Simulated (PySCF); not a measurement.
Intended: H$_{6}$InP (SMILES P.[InH3]), singlet, geometry from GFN2-xTB (such geometries of metal compounds can be far from the true shape) (core potentials on In), PBE/def2-SVP run with PySCF.

Input for PySCF:
```python
from pyscf import gto, scf, dft

mol = gto.M(
    atom='''
In   -0.578152   -0.251405    0.354555
H     0.168128   -0.931587    1.711810
H    -1.496475    1.159457    0.518282
H    -0.831184   -1.234964   -1.013621
P     1.613338    0.731673   -0.942109
H     2.369426   -0.350326   -1.356775
H     2.682115    1.607749   -0.877873
H     1.237352    1.093408   -2.223402
''',
    basis='def2-svp',
    ecp={'In': 'def2-svp'},
    charge=0,
    spin=0,
    verbose=4,
)

mf = dft.RKS(mol)
mf.xc = 'pbe,lyp'
mf.kernel()
```

Output, abridged:

```
PySCF version 2.14.0

[INPUT] verbose = 4
[INPUT] num. atoms = 8
[INPUT] num. electrons = 42
[INPUT] charge = 0
[INPUT] spin (= nelec alpha-beta = 2S) = 0
[INPUT] symmetry False subgroup None
[INPUT] Mole.unit = angstrom
[INPUT] Symbol           X                Y                Z      unit          X                Y                Z       unit  Magmom
[INPUT]  1 In    -0.578152000000  -0.251405000000   0.354555000000 AA   -1.092548938370  -0.475086596346   0.670011846095 Bohr   0.0
[INPUT]  2 H      0.168128000000  -0.931587000000   1.711810000000 AA    0.317715873871  -1.760444291205   3.234852077292 Bohr   0.0
[INPUT]  3 H     -1.496475000000   1.159457000000   0.518282000000 AA   -2.827927902259   2.191056183210   0.979411035292 Bohr   0.0
[INPUT]  4 H     -0.831184000000  -1.234964000000  -1.013621000000 AA   -1.570710119120  -2.333743733697  -1.915466084108 Bohr   0.0
[INPUT]  5 P      1.613338000000   0.731673000000  -0.942109000000 AA    3.048766966354   1.382661582739  -1.780327989488 Bohr   0.0
[INPUT]  6 H      2.369426000000  -0.350326000000  -1.356775000000 AA    4.477566212424  -0.662020194314  -2.563933162657 Bohr   0.0
[INPUT]  7 H      2.682115000000   1.607749000000  -0.877873000000 AA    5.068462784588   3.038205287043  -1.658939542150 Bohr   0.0
[INPUT]  8 H      1.237352000000   1.093408000000  -2.223402000000 AA    2.338256399683   2.066241662408  -4.201620844810 Bohr   0.0

nuclear repulsion = 116.883750889156
number of shells = 36
number of NR pGTOs = 139
number of NR cGTOs = 74
basis = def2-svp
ecp = {'In': 'def2-svp'}

******** <class 'pyscf.dft.rks.RKS'> ********
method = RKS
initial guess = minao
damping factor = 0
level_shift factor = 0
DIIS = <class 'pyscf.scf.diis.CDIIS'>
diis_start_cycle = 1
diis_space = 8
diis_damp = 0
SCF conv_tol = 1e-09
SCF conv_tol_grad = None
SCF max_cycles = 50
direct_scf = True
direct_scf_tol = 1e-13
XC library pyscf.dft.libxc version 7.1.2
    S. Lehtola, C. Steigemann, M. J. T. Oliveira, and M. A. L. Marques,  SoftwareX 7, 1–5 (2018)
XC functionals = pbe,lyp
    J. P. Perdew, K. Burke, and M. Ernzerhof,  Phys. Rev. Lett. 77, 3865 (1996)
    J. P. Perdew, K. Burke, and M. Ernzerhof,  Phys. Rev. Lett. 78, 1396 (1997)
    C. Lee, W. Yang, and R. G. Parr,  Phys. Rev. B 37, 785 (1988)
    B. Miehlich, A. Savin, H. Stoll, and H. Preuss,  Chem. Phys. Lett. 157, 200 (1989)
radial grids:
    Treutler-Ahlrichs [JCP 102, 346 (1995); DOI:10.1063/1.469408] (M4) radial grids

becke partition: Becke, JCP 88, 2547 (1988); DOI:10.1063/1.454033
pruning grids: <function nwchem_prune>
grids dens level: 3
symmetrized grids: False
atomic radii adjust function: <function treutler_atomic_radii_adjust>
small_rho_cutoff = 0
Set gradient conv threshold to 3.16228e-05
Initial guess from minao.
tot grids = 99904
init E= -513.631922068825
  HOMO = -0.601442011212323  LUMO = -0.487706725817253  gap/eV = 3.09489
cycle= 1 E= -533.336137651244  delta_E= -19.7  |g|= 2.19  |ddm|= 12.4
  HOMO = 0.0861689614721101  LUMO = 0.114724307182563  gap/eV = 0.77703
cycle= 2 E= -500.867098173  delta_E= 32.5  |g|= 9.73  |ddm|= 20.2
  HOMO = -0.226810104398484  LUMO = -0.025265006030193  gap/eV = 5.48432
cycle= 3 E= -534.612376678134  delta_E= -33.7  |g|= 0.284  |ddm|= 19.4
  HOMO = -0.220246569397609  LUMO = -0.0577613740527125  gap/eV = 4.42145
cycle= 4 E= -534.626853103506  delta_E= -0.0145  |g|= 0.206  |ddm|= 0.797
  HOMO = -0.228856403506281  LUMO = -0.045172138775143  gap/eV = 4.99830
cycle= 5 E= -534.644512754328  delta_E= -0.0177  |g|= 0.0278  |ddm|= 0.359
  HOMO = -0.230698043907761  LUMO = -0.0467375120138181  gap/eV = 5.00582
cycle= 6 E= -534.644768475968  delta_E= -0.000256  |g|= 0.00813  |ddm|= 0.0608
  HOMO = -0.230320907578124  LUMO = -0.0462750899230523  gap/eV = 5.00814
cycle= 7 E= -534.644791420374  delta_E= -2.29e-05  |g|= 0.00219  |ddm|= 0.0141
  HOMO = -0.230378326472618  LUMO = -0.0464609835562162  gap/eV = 5.00465
cycle= 8 E= -534.644793512861  delta_E= -2.09e-06  |g|= 0.00044  |ddm|= 0.00433
  HOMO = -0.230398884335838  LUMO = -0.0464704329166111  gap/eV = 5.00495
cycle= 9 E= -534.644793599508  delta_E= -8.66e-08  |g|= 0.000141  |ddm|= 0.00105
  HOMO = -0.23040291329125  LUMO = -0.0464666238155811  gap/eV = 5.00516
cycle= 10 E= -534.644793609533  delta_E= -1e-08  |g|= 2.36e-05  |ddm|= 0.000281
  HOMO = -0.230394919023335  LUMO = -0.0464656885899177  gap/eV = 5.00497
cycle= 11 E= -534.644793609839  delta_E= -3.06e-10  |g|= 3.2e-06  |ddm|= 5.69e-05
  HOMO = -0.230396014503823  LUMO = -0.0464656926326321  gap/eV = 5.00500
Extra cycle  E= -534.64479360984  delta_E= -6.82e-13  |g|= 2.81e-06  |ddm|= 1.13e-05
converged SCF energy = -534.64479360984
```

Problem. What went wrong, and how is it mended?

Solution. The correlation part of another functional was typed. The run ends without an error, but with the wrong result: -534.64479 Eh against -534.74073 Eh for the correct input (60.20 kcal/mol). Signs: functional in use pbe,lyp in place of pbe. Mend: 'pbe'.
```diff
 mf = dft.RKS(mol)
-mf.xc = 'pbe,lyp'
+mf.xc = 'pbe'
 mf.kernel()
```
